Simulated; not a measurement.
Removal energies from the dubnium ion Db2+, [Rn] 5f14 6d1 7s2, by Delta-SCF beside the eigenvalue of the level emptied. Method: scalar-relativistic Kohn-Sham, BLYP, spin-polarised, spherical densities, finite nucleus; Fermi nuclear charge, rms radius of each element as measured or else 0.836 A^(1/3) + 0.57 fm; computed with a radial shooting solver on a logarithmic mesh with Libxc functionals. Open shells are filled with parallel spins first.

6d: final configuration [Rn] 5f14 7s2; Delta-SCF (eV) 24.945; -eigenvalue (eV) 20.014
7s: final configuration [Rn] 5f14 6d1 7s1; Delta-SCF (eV) 24.991; -eigenvalue (eV) 21.199
5f: final configuration [Rn] 5f13 6d1 7s2; Delta-SCF (eV) 51.303; -eigenvalue (eV) 42.582
6p: final configuration [Hg] 5f14 6p5 6d1 7s2; Delta-SCF (eV) 62.063; -eigenvalue (eV) 55.572

Timing: 5 timed runs behind this took 0.35 to 0.37 s of wall time each (median 0.36 s), on one thread (processor not recorded).
